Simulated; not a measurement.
Program: an electronic-structure code.

Input:

```yaml
crystal:
  periodic: [false, false, false]
  atoms:
    - { symbol: Ge, position_ang: [0.225693, -0.070801, 0.433924] }
    - { symbol: H, position_ang: [-0.236585, 0.18893, 1.840771] }
    - { symbol: O, position_ang: [1.92105, -0.369944, 0.35193] }
    - { symbol: H, position_ang: [2.317201, -0.542755, -0.489897] }
    - { symbol: F, position_ang: [-0.160408, 1.231404, -0.598917] }
    - { symbol: F, position_ang: [-0.60505, -1.388933, -0.261811] }
magnetization:
  spin_polarized: true
  initial_magnetization: 1
basis:
  gaussian: { orbitals: def2-SVP }
hamiltonian:
  xc: hf
neb:
  order_check: false
  images: 5
  f_tol: 0.05
  max_iterations: 8
  final_atoms:
    - { symbol: Ge, position_ang: [-0.5373659, 0.70889624, 0.37114921] }
    - { symbol: H, position_ang: [1.28468852, -1.15782219, 0.90715384] }
    - { symbol: O, position_ang: [1.47583129, -0.22654966, 0.86792039] }
    - { symbol: H, position_ang: [2.01509404, -0.09695765, 0.09546774] }
    - { symbol: F, position_ang: [0.19958794, 0.80880138, -1.21931483] }
    - { symbol: F, position_ang: [-0.97593489, -0.98846712, 0.25362365] }
  initial_path:
    images:
      - { positions_ang: [[0.225693, -0.070801, 0.433924], [-0.236585, 0.18893, 1.840771], [1.92105, -0.369944, 0.35193], [2.317201, -0.542755, -0.489897], [-0.160408, 1.231404, -0.598917], [-0.60505, -1.388933, -0.261811]] }
      - { positions_ang: [[0.15042484, -0.04672038, 0.28974511], [0.15056698, 0.12353437, 1.72280204], [1.91487669, -0.24738471, 0.40539752], [2.28426712, -0.67978401, -0.19658015], [-0.37069702, 1.27953305, -0.5825038], [-0.66753761, -1.38127732, -0.36286072]] }
      - { positions_ang: [[0.07515668, -0.02263976, 0.14556623], [0.53771897, 0.05813875, 1.60483307], [1.90870337, -0.12482542, 0.45886505], [2.25133324, -0.81681302, 0.0967367], [-0.58098604, 1.3276621, -0.5660906], [-0.73002522, -1.37362165, -0.46391044]] }
      - { positions_ang: [[-0.00011148, 0.00144087, 0.00138734], [0.92487095, -0.00725688, 1.48686411], [1.90253006, -0.00226614, 0.51233257], [2.21839936, -0.95384203, 0.39005355], [-0.79127505, 1.37579115, -0.5496774], [-0.79251283, -1.36596597, -0.56496017]] }
      - { positions_ang: [[-0.17919629, 0.23725933, 0.1246413], [1.04481014, -0.39077865, 1.29362735], [1.76029713, -0.07702731, 0.63086185], [2.15063092, -0.66821391, 0.29185828], [-0.46098739, 1.18679456, -0.77288988], [-0.85365352, -1.24013302, -0.29209889]] }
      - { positions_ang: [[-0.35828109, 0.47307779, 0.24789525], [1.16474933, -0.77430042, 1.1003906], [1.61806421, -0.15178848, 0.74939112], [2.08286248, -0.38258578, 0.19366301], [-0.13069972, 0.99779797, -0.99610235], [-0.9147942, -1.11430007, -0.01923762]] }
      - { positions_ang: [[-0.5373659, 0.70889624, 0.37114921], [1.28468852, -1.15782219, 0.90715384], [1.47583129, -0.22654966, 0.86792039], [2.01509404, -0.09695765, 0.09546774], [0.19958794, 0.80880138, -1.21931483], [-0.97593489, -0.98846712, 0.25362365]] }
```

Command:

```bash
$ dft run input.yaml --threads 1 --pin off --max-ram 2048MiB --backend cpu --events-out ev --progress --plain --runs-dir out
```

What does the program answer?

The program refused the input.

```
Error: a molecule whose nuclei and cores have a total charge of 60 cannot have a net charge of 0 together with 1 unpaired electrons
```

Time and hardware: the run behind this (6 atoms in its input) lasted 0.03 s of wall time on one thread of Arm Neoverse V1. The host was shared, so the time is rough. The program was a development build.
